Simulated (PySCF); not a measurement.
Numbering as in the mapped SMILES `[N:1]#[C:2][CH2:3]/[CH:4]=[CH:5]/[CH2:6][SiH3:7]` (H(Xn): hydrogen on atom n).

[PySCF: shielding tensors at PBE0/pcSseg-1 (GIAO); GFN2-xTB structure; a single conformation; non-relativistic Hamiltonian; gas phase; rapidly exchanging positions averaged]

Referencing at the same level of theory: TMS for 13C and 1H and 29Si; 15N against NH3.

```tsv
atoms	nucleus	count	δ (ppm)
N1	15N	1	?
H(C3)	1H	2	2.87
C5	13C	1	142.4
C4	13C	1	126.1
Si7	29Si	1	?
H(C4)	1H	1	?
C3	13C	1	22.8
C6	13C	1	?
H(C6)	1H	2	1.84
C2	13C	1	121.7
H(Si7)	1H	3	3.84
H(C5)	1H	1	5.98
```

**Question.** Complete the table.

**Answer.** 
- C6: 19.1 ppm, allylic sp3 CH2 bonded to Si
- H(C4): 5.64 ppm, hydrogen on an alkene CH; a vinylic proton, deshielded by the sp2 carbon and the C=C anisotropy
- N1: 299.7 ppm, nitrile nitrogen
- Si7: -68.6 ppm, silicon bonded to C, 3 H

Shifts are as computed. Against solution values, carbons near 30 ppm lie about +3 ppm off and those near 130 ppm about +5 ppm. Of 1211 compounds with measured shifts, 218 miss one by over three times the rms of a fit or turn the order of signals round; such compounds aren't used in these exercises. Experimental scales use liquid or dissolved standards, which lie at an offset from isolated NH3 (liquid NH3: subtract about 20 ppm). Unscaled 15N shifts of sp2 nitrogen come out 20 to 40 ppm too high even then.

The PBE0/pcSseg-1 NMR shielding run behind this (16 atoms in its input) took 17 s (wall time) on one thread of AMD EPYC 9B45, with a peak memory of 0.76 GiB. The host was shared with other jobs.
